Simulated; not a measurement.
A set of 12 reactions (silylene extrusion), with CCSD(T)/CBS values in kJ/mol:

```
                                                 reaction     ΔE
                       `C[SiH](N)Cl` → CH₃NH₂ + `[SiH]Cl`  353.8
    `F[Si@H](Cl)[Si@@H](F)Cl` → `F[SiH](Cl)Cl` + `F[SiH]`  185.7
`[SiH3][C]1=[CH][GeH2]1` → `[CH]1=[CH][GeH2]1` + `[SiH2]`  260.9
           `O[SiH](O)C[SiH2]F` → `O[SiH](O)CF` + `[SiH2]`  509.4
                         `O[SiH2]C=S` → `OC=S` + `[SiH2]`  358.4
        `CO[SiH](F)O[SiH2]Cl` → `CO[SiH](O)F` + `[SiH]Cl`  314.7
                     `C[Si](N)(Cl)Cl` → `CCl` + `N[Si]Cl`  308.8
                    `N[SiH]([SiH3])Cl` → `N[Si]Cl` + SiH₄  121.4
                       `O[Si](O)(O)CF` → `OCF` + `O[Si]O`  284.1
               `[SiH3]C1=C(Cl)B1` → `ClC1=CB1` + `[SiH2]`  255.5
                      `C[Si](O)(O)Br` → CH₃OH + `O[Si]Br`  360.7
                           `N[SiH](F)Cl` → HCl + `N[Si]F`  241.1
```

Computed with an electronic-structure code on PBE0-D4/def2-TZVP structures; ΔE is electronic, products minus reactants. CBS: MP2 limit from def2 TZ/QZ plus the TZ coupled-cluster correction, frozen cores. This one scheme is used for every species. Functionals use def2-TZVPP. B3LYP here is the variant with VWN-RPA as its local correlation; programs differ in this. For Br, Ge outer-core shells are correlated without core-valence functions, which leaves a few kJ/mol of doubt a bond. Scalar relativity is left out up to krypton. One conformer a species, not always the lowest.

Q: Give the mean, mean absolute and largest difference (level minus CCSD(T)/CBS, kJ/mol) for: PBE-D4, r2SCAN-D4, B3LYP-D4, ωB97X-V, ωB97M-V, PBE, r2SCAN, PBE0, MP2/def2-TZVPP, SCS-MP2/def2-TZVPP, CCSD/def2-TZVPP, CCSD(T)/def2-TZVPP, HF/def2-QZVPP, CCSD/CBS(def2). (Estimate.)

A: Computed: 
```
             level   mean  mean absolute  largest
            PBE-D4  -11.6           14.6    -26.9
         r2SCAN-D4   13.5           13.5     21.7
          B3LYP-D4  -10.8           10.8    -20.4
           ωB97X-V    4.6            5.9     10.9
           ωB97M-V   -9.5            9.5    -14.9
               PBE  -21.5           21.7    -38.1
            r2SCAN   10.8           11.1     19.2
              PBE0   -5.0            8.5    -17.9
    MP2/def2-TZVPP   12.5           12.5     22.8
SCS-MP2/def2-TZVPP   -0.2            2.7     -6.5
   CCSD/def2-TZVPP   -9.6            9.6    -14.6
CCSD(T)/def2-TZVPP   -7.8            7.8    -11.2
     HF/def2-QZVPP  -12.9           14.5    -26.5
    CCSD/CBS(def2)   -1.8            2.2     -5.4
```

The largest T1 diagnostic in the set is 0.018, for `OC=S` (customary mark 0.02).

CCSD(T)/CBS is a level of theory with its own doubt, and the functionals carry their triple-zeta basis error, so these figures describe this set and don't rank the functionals.

Wall times of runs on species here (2 to 13 atoms): PBE-D4/def2-TZVPP single point (31 runs), 0.25 to 14 s each on 2 to 4 threads, plus one NVIDIA H100 GPU for 2 of the runs; B97M-V/def2-TZVPP single point (25 runs), 0.65 to 22 s each on 2 to 4 threads; CCSD(T)/def2-TZVPP single point (31 runs), 0.25 s to 5.7 min each on 2 to 4 threads, plus one NVIDIA H100 GPU for 4 of the runs; PBE0-D4/def2-TZVP vibrational analysis (25 runs), 0.9 s to 7.6 min each on 2 to 4 threads, plus one NVIDIA H100 GPU for 2 of the runs. They ran on various AMD EPYC, Arm Neoverse and Intel Xeon processors (where recorded). Some hosts and some GPUs were shared with other jobs. The program was a development build.
